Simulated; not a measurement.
Consider the substitution at a C–Zn bond: `[CH3][Zn][CH2]C=O` + `OCO` → `O=CCOCO` + `[CH3][ZnH]`.

Calculated with an electronic-structure code (gas phase, PBE0-D4/def2-TZVP geometries, no zero-point term in ΔE). CCSD(T)/CBS adds triple-zeta CCSD(T) − MP2 to the extrapolated MP2 energy (def2 sets, frozen cores). This one scheme is used for every species. DFT in def2-TZVPP. B3LYP here is the variant with VWN-RPA as its local correlation; programs differ in this. Scalar relativity is left out up to krypton. Each species was taken in one conformer, which may not be the lowest.

(1) Is it downhill or uphill in electronic energy at CCSD(T)/CBS, and by how much? (Estimate.)

(2) What do these levels give: r2SCAN-D4, PBE0-D4, B3LYP-D4, ωB97X-V, ωB97M-V, r2SCAN, B3LYP, HF/def2-TZVPP, MP2/def2-TZVPP, SCS-MP2/def2-TZVPP, CCSD/def2-TZVPP, HF/def2-QZVPP? (Best estimate.)

Largest T1 diagnostic among the species: 0.015.

Answers

(1) The program gave: Uphill: ΔE = +22.4 kcal/mol.

(2) Computed: r2SCAN-D4 21.8, PBE0-D4 21.8, B3LYP-D4 20.5, ωB97X-V 19.1, ωB97M-V 20.0, r2SCAN 22.0, B3LYP 21.5, HF/def2-TZVPP 17.9, MP2/def2-TZVPP 23.8, SCS-MP2/def2-TZVPP 21.7, CCSD/def2-TZVPP 20.6, HF/def2-QZVPP 18.1 kcal/mol.

The D4 term adds −1.0 kcal/mol with B3LYP and −0.6 kcal/mol with PBE0; it sums over pairs of atoms, weighted by their polarisabilities, and B3LYP, whose exchange is more repulsive, gets the larger term. In def2-TZVPP, CCSD(T) changes the Hartree–Fock value by +3.1 kcal/mol (the triples alone add +0.4 kcal/mol) and MP2 changes it by +5.9 kcal/mol.

Wall times of runs on species here (6 to 12 atoms): PBE0-D4/def2-TZVPP single point (4 runs), 1 to 3 s each on 2 to 4 threads, plus one NVIDIA H100 GPU for one of the runs; CCSD(T)/def2-TZVPP single point (2 runs), 12 s to 5.6 min each on 2 to 4 threads. They ran on various AMD EPYC and Arm Neoverse processors. The hosts and some GPUs were shared, and the program was a development build.
